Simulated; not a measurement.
One change: `C#C[SiH2][GeH3]` becomes `C#C[SiH2]CO`.

PBE0-D4/def2-TZVP geometries, multiplicity 1. Each molecule was computed in one conformer, which needn't be the lowest.

Scalar relativity is left out up to krypton.

```
                                                                                  property  `C#C[SiH2][GeH3]`
                                        size of the dipole moment (ωB97M-V/def2-TZVPP) / D               0.47
                                                         HOMO energy (PBE/def2-TZVPP) / eV              -6.73
                                                     LUMO energy (ωB97M-V/def2-TZVPP) / eV               1.56
                                                         LUMO energy (PBE/def2-TZVPP) / eV              -1.24
                                                        LUMO energy (PBE0/def2-TZVPP) / eV              -0.33
ideal-gas entropy at 298 K and 1 bar (rigid rotor, harmonic PBE0-D4/def2-TZVP) / J/(mol·K)                353
```

**Question.** What does the change do to each property? (Estimate.)

**Answer.** Computed: 
| property | `C#C[SiH2]CO` | shift |
| --- | --- | --- |
| size of the dipole moment (ωB97M-V/def2-TZVPP) / D | 1.46 | 0.99 |
| HOMO energy (PBE/def2-TZVPP) / eV | -6.05 | 0.68 |
| LUMO energy (ωB97M-V/def2-TZVPP) / eV | 1.61 | 0.05 |
| LUMO energy (PBE/def2-TZVPP) / eV | -1.25 | -0.01 |
| LUMO energy (PBE0/def2-TZVPP) / eV | -0.31 | 0.02 |
| ideal-gas entropy at 298 K and 1 bar (rigid rotor, harmonic PBE0-D4/def2-TZVP) / J/(mol·K) | 342 | -11 |

The zero-point energy changes by 49.8 kJ/mol with +3 modes. Dipoles are sizes alone; their direction can turn.

Positive LUMOs are unbound, so they and the gaps depend on the basis.

Wall times of runs on species here (10 to 11 atoms): PBE0-D4/def2-TZVPP single point (2 runs), 2.2 to 4.7 s each; B97M-V/def2-TZVPP single point (2 runs), 4.7 to 7.5 s each; wB97M-V/def2-TZVPP single point (2 runs), 6.5 to 18 s each; PBE0-D4/def2-TZVP relaxation (2 runs), 21 to 28 s each; PBE0-D4/def2-TZVP vibrational analysis (2 runs), 2 to 2.9 min each. They ran on 4 threads of Arm Neoverse N1 or virtual AMD Turin (where recorded). Some hosts were shared, so the times are rough. The program was a development build.
